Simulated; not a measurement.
The numbers below are computed, except where a source is named.
Neutral copernicium, configuration [Rn] 5f14 6d9 7s2 7d1 (a chosen configuration; the ground configuration is not known). Code: a radial shooting solver on a logarithmic mesh with Libxc functionals. Model: scalar-relativistic Kohn-Sham, PBEsol, spin-polarised, spherical densities, finite nucleus; open shells are filled with parallel spins first (spin-orbit coupling, left out, can overturn this in heavy ions); Fermi nuclear charge, rms radius 6.07 fm (estimated from 0.836 A^(1/3) + 0.57 fm).

Unscreened Slater integrals over Kohn-Sham orbitals (cm^-1). They are taken over the spin-up orbitals.

integral    value
F0(7d,7d)   19680
F2(7d,7d)   10759
F4(7d,7d)  7141.4
F0(7d,7s)   24941
G2(7d,7s)  349.45
F0(7d,6d)   25062
F2(7d,6d)  1798.4
F4(7d,6d)  450.80
G0(7d,6d)  208.13
G2(7d,6d)  250.44
G4(7d,6d)  199.98
F0(7d,6p)   25166
F2(7d,6p)  1047.4
G1(7d,6p)  358.85
G3(7d,6p)  241.11
F0(7s,7s)   85894
F0(7s,6d)   96770
G2(7s,6d)   33976
F0(7s,6p)  104240
G1(7s,6p)   12104
F0(6d,6d)  118550
F2(6d,6d)   62810
F4(6d,6d)   42012
F0(6d,6p)  136640
F2(6d,6p)   66742
G1(6d,6p)   74624
G3(6d,6p)   47034
F0(6p,6p)  169650
F2(6p,6p)   92991

Derived for the open shells (J is the average intra-shell exchange parameter used in DFT+U). 6d: Racah B = F2/49 - 5 F4/441 = 805.5 cm^-1, C = 35 F4/441 = 3334 cm^-1, C/B = 4.14, F4/F2 = 0.669, J = (F2 + F4)/14 = 7487 cm^-1. 7d: Racah B = F2/49 - 5 F4/441 = 138.6 cm^-1, C = 35 F4/441 = 566.8 cm^-1, C/B = 4.09, F4/F2 = 0.664, J = (F2 + F4)/14 = 1279 cm^-1.

Time and hardware: the run behind this took 0.56 s (wall time) on one thread (processor not recorded).
